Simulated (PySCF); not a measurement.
The numbers are results of PySCF with ωB97X-D3(BJ)/def2-TZVP // B3LYP-D3(BJ)/def2-TZVP, not measurements. All species are isolated molecules in the gas phase. One relaxed conformer stands for a flexible species; it need not be the lowest. Delta-SCF ions had no search for a lower state. Excitations are Tamm–Dancoff values on a coarser integration grid. The basis has no diffuse functions, so Rydberg states are missing or too high.

Reference species (SMILES): `SC(S)S` (neutral, multiplicity 1).

```yaml
HOMO–LUMO gap: 10.14 eV
S1 excitation (TDA): 4.62 eV
vertical ionisation energy (Delta-SCF): 9.06 eV
```

Changed species: `S(C)SS` (C–S–S–S torsion 83°, S–S–S–H torsion -91°).

What does the change do to the HOMO–LUMO gap, S1 excitation (TDA) and vertical ionisation energy (Delta-SCF)?

the HOMO–LUMO gap rises by 0.17 eV, to 10.31 eV; the S1 excitation (TDA) rises by 0.24 eV, to 4.86 eV; the vertical ionisation energy (Delta-SCF) rises by 0.15 eV, to 9.21 eV.
